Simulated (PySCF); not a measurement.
PySCF input:

```python
from pyscf import gto, scf, dft

mol = gto.M(
    atom='''
    Sr    0.21449557   -0.11091325   -0.16384596
    F    -0.68239543    1.67362700   -0.92907557
    F    -0.22325252   -1.20532662    1.62086962
    ''',
    basis='def2-tzvpd',
    ecp='def2-tzvp',
    charge=0,
    spin=0,
    verbose=4,
)

mf = dft.RKS(mol, xc='m062x').density_fit(auxbasis='def2-universal-jkfit')
mf.grids.level = 4
mf.conv_tol = 1e-9
mf.max_cycle = 100
mf.max_memory = 1500
mf.kernel()
if not mf.converged:
    mf = mf.newton()
    mf.kernel(mf.make_rdm1())
mf.analyze()
```

Question: Predict the final energy.

Answer: -230.49715 Eh (M06-2X/def2-TZVPD).
